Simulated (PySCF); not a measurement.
## Relativistic terms along the 12-electron series

Hartree-Fock calculated with PySCF 2.14 for the closed shells 1s1/2, 2s1/2, 2p1/2, 2p3/2, 3s1/2, each ion in its own even-tempered s, p basis with a Gaussian nucleus. DC is four-component Dirac-Coulomb; Gaunt and Breit enter at first order (for levels, after relaxing the spinors in their mean field); X2C-1e keeps the bare 1/r₁₂; QED is absent.

Interval 2p3/2 − 2p1/2 (occupied levels) in eV:

| ion | bare X2C-1e | screened X2C-1e | DC | DC+Breit | bare/DC+Breit | screened/DC+Breit |
| --- | --- | --- | --- | --- | --- | --- |
| Ar⁶⁺ | 2.680 | 2.380 | 2.342 | 2.253 | 1.189 | 1.057 |
| Ni¹⁶⁺ | 19.80 | 18.37 | 18.18 | 17.76 | 1.115 | 1.034 |
| Sr²⁶⁺ | 75.82 | 71.73 | 71.27 | 70.02 | 1.083 | 1.024 |
| In³⁷⁺ | 230.3 | 220.5 | 219.6 | 216.5 | 1.064 | 1.018 |
| Pm⁴⁹⁺ | 604.3 | 583.1 | 582.0 | 574.9 | 1.051 | 1.014 |
| Lu⁵⁹⁺ | 1195 | 1158 | 1157 | 1144 | 1.044 | 1.012 |
| Tl⁶⁹⁺ | 2193 | 2131 | 2133 | 2110 | 1.039 | 1.010 |
| Bk⁸⁵⁺ | 5261 | 5124 | 5141 | 5089 | 1.034 | 1.007 |
| Bh⁹⁵⁺ | 8795 | 8569 | 8615 | 8527 | 1.031 | 1.005 |

The bare one-electron operator overshoots most at low Z (ratio 1.19 for Ar⁶⁺, 1.03 for Bh⁹⁵⁺), because the two-electron spin-orbit terms, set mainly by the inner electrons, fall against the nuclear term as σ/Z; here (ratio − 1) × Z is 3.4 for the first ion and 3.4 for the last. From Z = 28 to 107 the DC+Breit interval grows as Z to the power 4.61.

Cost: 9 timed runs behind this took 52 s to 2.3 min of wall time each (median 71 s), on one thread of various AMD EPYC, Arm Neoverse and Intel Xeon processors. The hosts were shared, so the times are rough.
